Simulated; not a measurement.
Values are calculated unless marked as measured or tabulated.
Ge25+, configuration [He] 2s1.5 2p3 3s0.5 (fractional occupations, a model configuration).

Level of theory: scalar-relativistic Kohn-Sham, PBE, spin-unpolarised, spherical densities, point nucleus (a radial shooting solver on a logarithmic mesh with Libxc functionals).

Energy parts (hartree):
| part | energy |
|---|---|
| total | -1519.24854 |
| kinetic | 1554.23006 |
| electron-nucleus | -3198.60558 |
| Hartree | 161.90037 |
| exchange-correlation | -36.77338 |

Orbitals (lengths in bohr, moments of r in powers of bohr):
orbital,occ.,eigenvalue (hartree),<r^2>
1s,2,-459.6069,0.002950
2s,1.5,-98.37075,0.04627
2p,3,-93.58859,0.03547
3s,0.5,-40.46313,0.2532

The highest occupied level is 3s at -1101.1 eV. The density falls to 0.001 e/bohr^3 at r = 1.03 bohr. Summed over all electrons, <r^2> = 0.3083 bohr^2, which gives a Langevin (diamagnetic) susceptibility term of -0.244 x 10^-6 cm^3/mol.

Run on one thread of a shared host, so times are rough (Arm Neoverse V2): 0.04 s of CPU time, 0.04 s wall, 13 iterations on 2476 mesh points.
